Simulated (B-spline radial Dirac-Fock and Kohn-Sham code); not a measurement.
Z = 110 (darmstadtium), transition energy 100 keV. Level of theory: a Dirac-Hartree-Slater potential of the neutral atom with a Latter tail (no hole, which puts coefficients of high multipoles low close above an edge), finite nucleus with surface currents; an atomic code on a B-spline grid. The K shell is not open to conversion at this energy. Subshells that would emit electrons below 1 keV are left out.

Task: A pure transition shows α(L) = 65500, L1/L2 = 7.68 and L1/L3 = 0.136. What is its multipolarity?
A. E2
B. E1
C. M4
D. M3
E. E3
F. M2
G. M1
H. E4

Result: C. For comparison, α(L), L1/L2, L1/L3 are E1 0.150, 0.840, 1.24; E2 47.3, 0.0738, 0.154; E3 900, 0.0504, 0.133; E4 9370, 0.0402, 0.106; M1 23.9, 5.48, 452; M2 296, 9.31, 3.56; M3 4750, 8.76, 0.420.

Values without a named source are computed, but for edge energies of neutral atoms, which are taken from tables.
